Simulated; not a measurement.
```yaml
crystal:
  periodic: [false, false, false]
  atoms:
    - {symbol: C, position_ang: [-0.763270, -1.728901, 0.634083]}
    - {symbol: C, position_ang: [0.606355, -2.053466, 0.671867]}
    - {symbol: C, position_ang: [1.411457, -1.197571, 0.101302]}
    - {symbol: C, position_ang: [1.001324, 0.280034, -0.043655]}
    - {symbol: O, position_ang: [1.475884, 1.332519, -0.488425]}
    - {symbol: C, position_ang: [0.465712, 2.390695, -0.597673]}
    - {symbol: C, position_ang: [-0.664495, 1.912356, -0.643170]}
    - {symbol: C, position_ang: [-0.678153, 0.484687, -0.150451]}
    - {symbol: C, position_ang: [-1.251372, -0.617099, 0.438927]}
    - {symbol: H, position_ang: [-1.419884, -2.750171, 0.839149]}
    - {symbol: H, position_ang: [0.929012, -3.025407, 0.984500]}
    - {symbol: H, position_ang: [2.384894, -1.260349, 0.282630]}
    - {symbol: H, position_ang: [0.772345, 3.309013, -0.890010]}
    - {symbol: H, position_ang: [-1.657182, 2.481121, -1.028100]}
    - {symbol: H, position_ang: [-2.570897, -0.473169, 0.347235]}
basis:
  gaussian: {orbitals: STO-3G}
hamiltonian: {xc: {name: r2SCAN0}}
accuracy: high
relax: {f_tol: 0.001, max_steps: 3}
output: {forces: true}
```

```sh
$ dft run in.yaml --threads 2 --pin off --events-out ev --progress --plain --max-ram 32768MiB --backend cpu
```

It prints (some lines left out):

```
Functional definition: r2SCAN0
1193 factors; integrals over basis functions are off by at most 1.6e-9 eV
mean field evaluation 1: about -10295.8564 eV, gradient 1.6e1 eV
mean field evaluation 2: about -10294.2737 eV, gradient 2.8e1 eV
mean field evaluation 4: about -10296.8421 eV, gradient 2.2e0 eV
mean field evaluation 8: about -10296.7290 eV, gradient 1.1e-1 eV
mean field evaluation 16: about -10296.7290 eV, gradient 5.3e-5 eV
mean field -10296.72902596 eV, -378.3978123304 hartree, gradient 4.4e-8 eV, S^2 0.000000; 0 other end points of the search recorded, 0 dependent functions left out
reference -10296.72902642 eV, -378.3978123472 hartree; 31, 31 occupied and 20, 20 virtual orbitals, 1193 factors
relax step   1: F+E_penalty+E_count = -10296.72902596 eV  Δ(F+E_penalty+E_count) = +0.000e0 eV  max|allowed force component| = 1.613e1 eV/Å  Δτ_max = 0.0000 Å  (33 SCF iters, accepted)
1196 factors; integrals over basis functions are off by at most 1.5e-9 eV
mean field -10303.85880820 eV, -378.6598269948 hartree, gradient 2.2e-8 eV, S^2 0.000000; 0 other end points of the search recorded, 0 dependent functions left out
reference -10303.85880865 eV, -378.6598270117 hartree; 31, 31 occupied and 20, 20 virtual orbitals, 1196 factors
relax step   2: F+E_penalty+E_count = -10303.85880820 eV  Δ(F+E_penalty+E_count) = -7.130e0 eV  max|allowed force component| = 4.321e0 eV/Å  Δτ_max = 0.1946 Å  (42 SCF iters, accepted)
1202 factors; integrals over basis functions are off by at most 1.5e-9 eV
mean field -10304.53827217 eV, -378.6847968355 hartree, gradient 3.1e-8 eV, S^2 0.000000; 0 other end points of the search recorded, 0 dependent functions left out
reference -10304.53827263 eV, -378.6847968523 hartree; 31, 31 occupied and 20, 20 virtual orbitals, 1202 factors
relax step   3: F+E_penalty+E_count = -10304.53827217 eV  Δ(F+E_penalty+E_count) = -6.795e-1 eV  max|allowed force component| = 8.713e-1 eV/Å  Δτ_max = 0.1946 Å  (39 SCF iters, accepted)
Error: geometry relaxation did not converge after 3 steps: max|allowed force component| = 8.71e-1 eV/Å (threshold 1.0e-3). Raise `relax.max_steps` over both its present limit and 3, loosen `relax.f_tol`, or start from a geometry closer to equilibrium. Where this run's directory can be resumed (`checkpoint.write`), a resume goes on for up to `relax.max_steps` more
```

Something in this input is off. What?

The relaxation is allowed too few steps for its threshold. No converged result was reached.

The run that failed lasted 22 s of wall time on 2 threads of AMD EPYC 7R13. The host was shared, and the program was a development build.
